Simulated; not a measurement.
Consider the ligand exchange at a B–C bond: `CB(C)Cl` + HBr → `CB(Cl)Br` + CH₄.

Isolated molecules relaxed with PBE0-D4/def2-TZVP; ΔE leaves out vibrations. CCSD(T)/CBS adds triple-zeta CCSD(T) − MP2 to the extrapolated MP2 energy (def2 sets, frozen cores). This one scheme is used for every species. Functionals use def2-TZVPP. For Br outer-core shells are correlated without core-valence functions, which leaves a few kJ/mol of doubt a bond. Scalar relativity is left out up to krypton.

`CB(C)Cl`:

```xyz
10

C     0.402   -1.256    0.440
B    -0.427   -0.144   -0.268
C    -0.063    1.370   -0.228
Cl   -1.869   -0.630   -1.174
H     0.948   -0.882    1.310
H     1.162   -1.596   -0.277
H    -0.182   -2.135    0.718
H    -0.418    1.935   -1.091
H    -0.561    1.796    0.655
H     1.007    1.541   -0.086
```

HBr:

Cartesian coordinates in Å:
```
Br 0.148 -0.331 0.611
H -0.148 0.331 -0.611
```

`CB(Cl)Br`:

Cartesian coordinates in Å:
```
C -0.003 0.412 -0.649
B 0.076 -0.447 0.640
Cl 1.491 -1.379 1.056
Br -1.414 -0.504 1.846
H 0.894 0.343 -1.266
H -0.872 0.115 -1.245
H -0.171 1.461 -0.383
```

CH₄:

```xyz
5

C     0.000    0.000    0.000
H     0.347   -0.969    0.358
H     0.158    0.751    0.774
H    -1.062   -0.059   -0.237
H     0.557    0.277   -0.894
```

(1) Is it downhill or uphill in electronic energy at CCSD(T)/CBS, and by how much? (Best estimate.)

(2) What do these levels give: r2SCAN-D4, PBE, revPBE, HF/def2-SVP, CCSD(T)/def2-SVP, CCSD/def2-TZVPP? (Best estimate.)

Largest T1 diagnostic among the species: 0.010.

## Answers

(1) The program gave: Downhill: ΔE = -0.80 eV.

(2) Computed: r2SCAN-D4 -0.80, PBE -0.79, revPBE -0.80, HF/def2-SVP -0.73, CCSD(T)/def2-SVP -0.80, CCSD/def2-TZVPP -0.76 eV.

From BLYP to BHLYP (50 % exact exchange), in def2-TZVPP and without D4, ΔE moves by +0.03 eV. In def2-TZVPP, CCSD(T) changes the Hartree–Fock value by −0.05 eV (the triples alone add −0.02 eV) and MP2 changes it by −0.12 eV.

Wall-clock times of runs on species here (2 to 10 atoms): CCSD(T)/def2-SVP single point (4 runs), 0.2 to 7.5 s each on 2 to 4 threads; r2SCAN-D4/def2-TZVPP single point (4 runs), 0.6 to 6.5 s each on 2 to 4 threads; CCSD(T)/def2-TZVPP single point (4 runs), 0.55 to 53 s each on 2 to 4 threads, plus one NVIDIA H100 GPU for one of the runs; PBE0-D4/def2-TZVP vibrational analysis (4 runs), 1.7 s to 3.1 min each on 2 to 4 threads. They ran on AMD EPYC 7R13 or Arm Neoverse V1 (where recorded). Some hosts and some GPUs were shared, and the program was a development build.
